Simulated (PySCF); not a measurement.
C7H16BNO.
SMILES with atom numbers: `[CH3:1][C:2](=[O:3])[C@H:4]1[CH2:5][BH2-:6][N+:7]([CH3:8])([CH3:9])[CH2:10]1` (hydrogens: H11, H12, H13 on C1; H14 on C4; H15, H16 on C5; H17, H18 on B6; H19, H20, H21 on C8; H22, H23, H24 on C9; H25, H26 on C10)
Bond orders are those of one Lewis drawing.

Computed by this run: PySCF, PBE0-D3(BJ)/def2-SVP geometry optimisation, gas phase; density fitting, grid level 1; the optimiser is geomeTRIC in internal coordinates, started from a GFN2-xTB structure with every atom displaced at random (about 0.01 Å).

Step 0: E = -11711.6767 eV
```
atom  x, y, z in Å  |  force x, y, z in eV/Å
C1      3.4953   -0.2403   -0.3900   -1.395   1.267   0.263
C2      2.2694   -0.3677    0.5066    1.189   0.275  -0.705
O3      2.3165   -0.8940    1.5843   -0.015  -0.388   0.811
C4      1.0242    0.1774   -0.0782   -2.261  -0.615   0.524
C5      0.4446   -0.8479   -1.1209   -0.300   0.835   0.723
B6     -1.1649   -0.9838   -0.8184    1.003   0.310   0.130
N7     -1.3844    0.2218    0.2804   -0.323   0.105  -0.058
C8     -2.4613   -0.0577    1.2089   -1.406  -0.371  -0.183
C9     -1.6797    1.4886   -0.3839    0.450  -0.833  -2.383
C10    -0.1091    0.2998    0.9863    1.491   0.057  -0.459
H11     3.2126   -0.5016   -1.4031    0.048  -0.230  -0.551
H12     4.3044   -0.8217   -0.0235    1.007  -0.703   0.418
H13     3.7551    0.8401   -0.4085    0.124  -0.312   0.009
H14     1.1806    1.1388   -0.5466    0.349   0.579  -0.335
H15     0.6851   -0.5149   -2.1187    0.149   0.202  -0.746
H16     0.9507   -1.7856   -0.9693    0.295  -0.892   0.022
H17    -1.8585   -0.7609   -1.7557   -0.635   0.182  -0.591
H18    -1.4446   -1.9990   -0.2560   -0.207  -0.556   0.382
H19    -2.6029    0.7424    1.9367    0.117   0.380   0.207
H20    -3.4289   -0.1902    0.6651    0.618   0.106   0.126
H21    -2.2785   -0.9839    1.7400    0.244  -0.419   0.191
H22    -1.6840    2.2979    0.2948   -0.008   1.245   1.184
H23    -0.9174    1.6781   -1.1849   -0.484  -0.111   0.603
H24    -2.6510    1.4199   -0.9008    0.133  -0.049   0.175
H25    -0.0029   -0.5667    1.6512   -0.117   0.049   0.108
H26    -0.0387    1.2356    1.5670   -0.066  -0.114   0.136
```

**Question.** Estimate the geometry and energy of step 1. (The exact step hangs on the optimiser's Hessian estimate; all steps are aligned on step 0, rigid shifts and turns removed.)

**Answer.** E = -11711.9403 eV, largest force 0.636 eV/Å
```
atom  x, y, z in Å  |  force x, y, z in eV/Å
C1      3.4914   -0.2178   -0.3966    0.302  -0.288   0.026
C2      2.2992   -0.3317    0.5089   -0.347  -0.069   0.139
O3      2.3651   -0.8166    1.6166    0.058   0.084  -0.096
C4      0.9810    0.1633   -0.0686    0.201   0.061  -0.011
C5      0.4254   -0.8249   -1.1332    0.188  -0.079  -0.069
B6     -1.1640   -0.9951   -0.8048   -0.143   0.009  -0.007
N7     -1.4012    0.2237    0.2924    0.078  -0.075  -0.034
C8     -2.5125   -0.0631    1.2092    0.258   0.057  -0.003
C9     -1.6544    1.4846   -0.4192    0.017   0.353   0.529
C10    -0.0953    0.2783    0.9950   -0.114  -0.001   0.026
H11     3.2290   -0.5036   -1.4254    0.026  -0.007  -0.005
H12     4.3251   -0.8402   -0.0219   -0.247   0.142  -0.079
H13     3.8239    0.8280   -0.4249    0.025   0.167  -0.004
H14     1.1795    1.1463   -0.5365   -0.030  -0.077   0.050
H15     0.6515   -0.4661   -2.1519   -0.030   0.007   0.084
H16     0.9376   -1.7986   -1.0288   -0.083   0.047  -0.041
H17    -1.9470   -0.7917   -1.7290    0.027  -0.029   0.035
H18    -1.4311   -2.0254   -0.1938    0.030   0.021  -0.001
H19    -2.6435    0.7628    1.9272   -0.032  -0.008  -0.008
H20    -3.4203   -0.1933    0.6150   -0.179  -0.023  -0.029
H21    -2.3010   -0.9958    1.7448   -0.006   0.000  -0.006
H22    -1.6681    2.3340    0.3042   -0.041  -0.290  -0.285
H23    -0.8619    1.6558   -1.1498    0.055   0.013  -0.161
H24    -2.6135    1.4221   -0.9414   -0.058  -0.020  -0.050
H25    -0.0295   -0.5961    1.6569    0.010  -0.004   0.003
H26    -0.0337    1.1859    1.6184    0.037   0.005  -0.001
```

The energy changes by -0.2635 eV. The first-order estimate −F·Δx gives -0.6235 eV and the mean of the old and new forces, exact on a quadratic surface, -0.2679 eV. The step makes an angle of 67° with the force vector and moves no atom by more than 0.097 Å.

The cost below is that of the whole optimisation. Time: 12 min wall; peak memory 0.98 GiB. Hardware: Arm Neoverse N1, one thread, no GPU, shared host with 64 logical CPUs at a one-minute load of 62.
